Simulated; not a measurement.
Bh, configuration [Rn] 5f14 6d5 7s2. Method: scalar-relativistic Kohn-Sham, exchange-only LDA, spin-unpolarised, spherical densities, point nucleus; computed with a radial shooting solver on a logarithmic mesh with Libxc functionals.

Normalised radial functions P(r) = r R(r), r in bohr:

r              5f
0.002269   0.0000
0.0031     0.0000
0.004236   0.0000
0.005833   0.0001
0.007969   0.0002
0.01089    0.0006
0.01499    0.0017
0.02048    0.0049
0.02798    0.0137
0.03853    0.0369
0.05264    0.0892
0.07192    0.1941
0.09904    0.3718
0.1353     0.5762
0.1848     0.6727
0.2546     0.4501
0.3478    -0.1451
0.4751    -0.8441
0.6543    -1.2046
0.8939    -1.0550
1.221     -0.6559
1.682     -0.2919
2.297     -0.0955
3.139     -0.0214
4.322     -0.0028
5.905     -0.0002
8.067     0.0000

5f: eigenvalue -34.806 eV, 1 radial node at r = 0.326 bohr, <r> = 0.832 bohr, 90 % of the charge inside 1.28 bohr.

Run time: the run behind this took 0.23 s (wall time) on one thread (processor not recorded).
